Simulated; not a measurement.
Q: These are the eigenvalues of the occupied orbitals of an atom or ion with whole-number occupations (eV). Method: non-relativistic Kohn-Sham, TPSS, spin-polarised, spherical densities, point nucleus; meta-GGA in the generalised Kohn-Sham scheme; computed with a radial shooting solver on a logarithmic mesh with Libxc functionals.

| orbital | eigenvalue |
|---|---|
| 1s down | -129734.5 |
| 1s up | -129734.5 |
| 2s up | -25204.78 |
| 2s down | -25204.47 |
| 2p up | -24551.20 |
| 2p down | -24551.01 |
| 3s up | -8488.636 |
| 3s down | -8480.490 |
| 3p up | -8170.732 |
| 3p down | -8163.376 |
| 3d up | -7583.080 |
| 3d down | -7577.766 |
| 4s up | -3885.659 |
| 4s down | -3879.048 |
| 4p up | -3734.149 |
| 4p down | -3727.184 |
| 4d up | -3459.215 |
| 4d down | -3451.234 |
| 4f up | -3104.653 |

Which element is it, and in what charge state? The configuration may be excited. Open shells, if any, are filled with parallel spins first.

A: Z = 103, lawrencium, charge +54: Lr54+ in [Kr] 4d10 4f3. The list shows which subshells hold electrons but not how many an open one holds; the 1s level, -4767.7 hartree, gives Z - s = 97.6 by -(Z - s)^2/2, which with screening narrows Z to a few neighbours, and the depths of the outer levels then fix element, charge and occupations together.

Timing: the run behind this took 0.18 s on one thread (processor not recorded).
